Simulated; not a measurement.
Geometry optimisation, RKS PBE0-D4/def2-SVP.

Input:

```yaml
crystal:
  periodic: [false, false, false]
  atoms:
    - { symbol: Al, position_ang: [0.010562, -0.138955, -0.144382] }
    - { symbol: F, position_ang: [0.011797, -0.251358, 1.545122] }
    - { symbol: C, position_ang: [1.757249, -0.117962, -1.001669] }
    - { symbol: H, position_ang: [2.137513, -1.134825, -1.185449] }
    - { symbol: H, position_ang: [1.70274, 0.392203, -1.976069] }
    - { symbol: H, position_ang: [2.504771, 0.403245, -0.384953] }
    - { symbol: C, position_ang: [-1.742411, -0.09283, -0.987587] }
    - { symbol: H, position_ang: [-2.343679, -0.987338, -0.763892] }
    - { symbol: H, position_ang: [-2.314451, 0.775176, -0.624415] }
    - { symbol: H, position_ang: [-1.657586, 0.00059, -2.081148] }
    - { symbol: Cl, position_ang: [0.049943, 2.945683, 1.339254] }
    - { symbol: H, position_ang: [0.053749, 1.806571, 2.033888] }
basis:
  gaussian: { orbitals: def2-SVP }
hamiltonian:
  xc: pbe0
  dispersion: d4
relax:
  f_tol: 0.03
  max_steps: 50
```

Run as:

```bash
$ dft run input.yaml --threads 4 --pin off --max-ram 5120MiB --backend cpu --events-out ev --progress --plain --runs-dir out
```

Problem. Where does it end, and by what steps?

Solution. The forces met the threshold. The force dipped under the threshold on the way, but the program's further checks kept it going. After 13 steps the energy has fallen by 0.167 eV; Cl11 moved furthest, 0.59 Å. Joined: Al1–Cl11 (3.42 → 2.67 Å).

| step | energy less start (eV) | largest force component (eV/Å) | accepted |
| --- | --- | --- | --- |
| 0 | 0.0000 | 1.099 | yes |
| 1 | -0.0776 | 0.409 | yes |
| 2 | -0.1373 | 0.347 | yes |
| 3 | -0.1540 | 0.258 | yes |
| 4 | -0.1584 | 0.076 | yes |
| 5 | -0.1601 | 0.039 | yes |
| 6 | -0.1621 | 0.098 | yes |
| 7 | -0.1629 | 0.051 | yes |
| 8 | -0.1643 | 0.008 | yes |
| 9 | -0.1647 | 0.170 | yes |
| 10 | -0.1658 | 0.027 | yes |
| 11 | -0.1663 | 0.024 | yes |
| 12 | -0.1654 | 0.195 | no |
| 13 | -0.1668 | 0.027 | yes |

```xyz
12
Properties=species:S:1:pos:R:3
Al 0.011 0.107 -0.083
F 0.006 -0.088 1.632
C 1.755 -0.082 -0.921
H 1.971 -1.141 -1.143
H 1.812 0.464 -1.877
H 2.565 0.286 -0.271
C -1.742 -0.019 -0.913
H -2.074 -1.072 -0.965
H -2.505 0.531 -0.337
H -1.746 0.374 -1.943
Cl 0.073 2.610 0.851
H 0.045 1.631 1.739
```

Whether the end is a true minimum wasn't checked by a vibrational analysis.

Run time: 14 s on 4 threads of Intel(R) Xeon(R) 6975P-C (Granite Rapids), on a shared host, peak memory 0.27 GiB.
